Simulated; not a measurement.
N III, configuration [He] 2s1.5 2p1 3s0.5 (fractional occupations, a model configuration). Calculated with a radial shooting solver on a logarithmic mesh with Libxc functionals: scalar-relativistic Kohn-Sham, LDA (Slater exchange, Perdew-Wang correlation), spin-unpolarised, spherical densities, finite nucleus; Fermi nuclear charge, rms radius 2.5582 fm.

X-ray form factor f0, the Fourier transform of the density (f0(0) = 5):

sin(theta)/lambda (1/angstrom),f0 (electrons)
0.05,4.826
0.1,4.416
0.15,3.961
0.2,3.553
0.25,3.192
0.3,2.864
0.4,2.319
0.5,1.943
0.6,1.707
0.8,1.445
1,1.261
1.25,1.042
1.5,0.838
2,0.521

Timing: the calculation behind this took 0.04 s of wall time on one thread (processor not recorded).
